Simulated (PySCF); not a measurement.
Compound: C11H11N.
SMILES with atom numbers: `[CH2:1]=[C:2]=[C:3]([CH3:4])/[CH:5]=[N:6]/[c:7]1[cH:8][cH:9][cH:10][cH:11][cH:12]1` (hydrogens: H13, H14 on C1; H15, H16, H17 on C4; H18 on C5; H19 on C8; H20 on C9; H21 on C10; H22 on C11; H23 on C12)

A GFN2-xTB structure was refined with PBE0-D3(BJ)/def2-SVP geometry optimisation, gas phase (PySCF 2.14.0). Its GFN2-xTB values:

```
 coordinate  GFN2-xTB
      C1=C2   1.291 Å
     C1–H13   1.079 Å
      C2=C3   1.312 Å
      C3–C4   1.503 Å
      C3–C5   1.450 Å
     C4–H15   1.087 Å
      C5=N6   1.268 Å
     C5–H18   1.099 Å
      N6–C7   1.378 Å
      C7–C8   1.397 Å
      C8–C9   1.380 Å
     C8–H19   1.080 Å
     C9–C10   1.387 Å
     C9–H20   1.081 Å
    C10–H21   1.080 Å
   C2–C3–C4    122.5°
   C2–C3–C5    120.0°
   C3–C5–N6    120.5°
   C4–C3–C5    117.5°
   C5–N6–C7    123.5°
   N6–C7–C8    118.3°
  N6–C7–C12    122.4°
   C7–C8–C9    120.2°
C2–C3–C5–N6      179°
C3–C5–N6–C7      176°
C5–N6–C7–C8      139°
```

**Question.** How do these coordinates change at the PBE0-D3(BJ)/def2-SVP level?

**Answer.** 
```tsv
coordinate	PBE0-D3(BJ)/def2-SVP (Å or °)	change
C1–H13	1.096	+0.017
N6–C7	1.394	+0.016
C3–C5	1.465	+0.015
C1=C2	1.305	+0.014
C10–H21	1.092	+0.012
C9–H20	1.093	+0.012
C8–H19	1.092	+0.012
C2=C3	1.323	+0.011
C8–C9	1.390	+0.010
C4–H15	1.097	+0.010
C9–C10	1.396	+0.009
C5–H18	1.106	+0.007
C5=N6	1.275	+0.007
C7–C8	1.404	+0.007
C3–C4	1.502	-0.001
C5–N6–C7	120.7	-2.8
C2–C3–C5	118.6	-1.4
C2–C3–C4	123.2	+0.7
N6–C7–C12	123.1	+0.7
C4–C3–C5	118.2	+0.7
N6–C7–C8	118.0	-0.3
C3–C5–N6	120.8	+0.3
C7–C8–C9	120.5	+0.3
C5–N6–C7–C8	143	+4
C2–C3–C5–N6	180	+1
C3–C5–N6–C7	177	+1
```

The energy falls by 8.2 kJ/mol over 8 energy and gradient evaluations, the largest force component goes from 0.0108 to 1.3e-04 Eh/bohr, and the atoms move by 0.125 Å rms after alignment. Among the bonds, N6–C7, C1–H13 and C1–H14 change most and about equally (+0.016 to +0.017 Å). Bonds longer at the end by more than 0.005 Å: 22 of 23; shorter: 0. Rotational constants go from 2709, 403.1, 367.0 to 2577, 405.8, 363.9 MHz.

The run used 223 basis functions and 60 SCF cycles in all. The run took about 4 min of CPU time (one thread, shared machine).

No frequency check. The numbers are those of one conformer.

Shape of the structure used: `[CH2:1]=[C:2]=[C:3]([CH3:4])/[CH:5]=[N:6]/[c:7]1[cH:8][cH:9][cH:10][cH:11][cH:12]1`: C2–C3–C5–N6 180°, C5–N6–C7–C8 143°.
